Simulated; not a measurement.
Consider the hydrogenolysis of the Se–B bond: `C[Se]BCl` + H₂ → `C[SeH]` + `BCl`.

Isolated molecules relaxed with PBE0-D4/def2-TZVP; ΔE leaves out vibrations. CBS: MP2 limit from def2 TZ/QZ plus the TZ coupled-cluster correction, frozen cores. This one scheme is used for every species. For Se outer-core shells are correlated without core-valence functions, which leaves a few kJ/mol of doubt a bond. Scalar relativity is left out up to krypton. One conformer a species, not always the lowest.

```json
{"level": "HF/def2-SVP", "ΔE (kcal/mol)": "5.7"}
{"level": "CCSD/CBS(def2)", "ΔE (kcal/mol)": "14.1"}
```

Q: What does CCSD(T)/CBS give? (Best estimate.)

A: The calculation gave: +16.1 kcal/mol. The listed levels differ from it by -10.4, -2.0 kcal/mol.

Largest T1 diagnostic among the species: 0.012.

In def2-TZVPP, CCSD(T) changes the Hartree–Fock value by +9.0 kcal/mol (the triples alone add +2.0 kcal/mol) and MP2 changes it by +11.6 kcal/mol. From PBE to PBE0 (25 % exact exchange), in def2-TZVPP and without D4, ΔE moves by −1.7 kcal/mol. Leaving LDA and LC-ωPBE aside and taking each functional with its dispersion term where it has one, the values, not all of them listed here, spread over 5.8 kcal/mol, from BHLYP-D4 to revPBE-D4. LDA lies +2.4 kcal/mol from PBE without D4.

CCSD(T)/CBS has its own doubt, a few kJ/mol and more with outer-core shells, so smaller differences from it don't rank the levels.

Wall-clock times of runs on species here (2 to 8 atoms): CCSD(T)/def2-SVP single point (4 runs), 0.1 to 3.3 s each on 2 to 4 threads; PBE-D4/def2-TZVPP single point (4 runs), 0.1 to 1.9 s each on 2 to 4 threads; LC-wPBE/def2-TZVPP single point, 2 s on 4 threads; PBE0-D4/def2-TZVP vibrational analysis (4 runs), 0.15 to 91 s each on 2 to 4 threads. The processor was Arm Neoverse V1 (where recorded). Some hosts were shared, and the program was a development build.
